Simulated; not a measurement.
Correlation energies from several functionals, in hartree. Species: Ca [Ar] 4s2; Se4+ [Ar] 3d10 4s2; Ra+ [Rn] 7s1; Ti4+ [Ar]. All-electron calculation, non-relativistic Kohn-Sham, PBE, spin-polarised, spherical densities, point nucleus. Program: a radial shooting solver on a logarithmic mesh with Libxc functionals. Every spin shell is full or empty, so the densities are truly spherical. Functionals are evaluated on that one density, not self-consistently.

functional,Ca,Se4+,Ra+,Ti4+
PW92,-1.5764,-2.8619,-9.1478,-1.5857
VWN5,-1.5834,-2.8753,-9.1840,-1.5933
PZ,-1.5739,-2.8592,-9.1586,-1.5827
Chachiyo,-1.5489,-2.8223,-9.0514,-1.5602
PBEsol,-0.90015,-1.7127,-6.0452,-0.88812
P86,-0.88923,-1.7039,-6.0784,-0.87775
PW91,-0.84681,-1.6303,-5.7973,-0.84359
OP (B88),-0.79641,-1.4628,-4.6427,-0.79828
revTPSS,-0.79925,-1.5194,-5.4459,-0.78479

Cost: 4 timed runs behind this needed 0.18 to 0.46 s of wall time each, on one thread (processor not recorded).
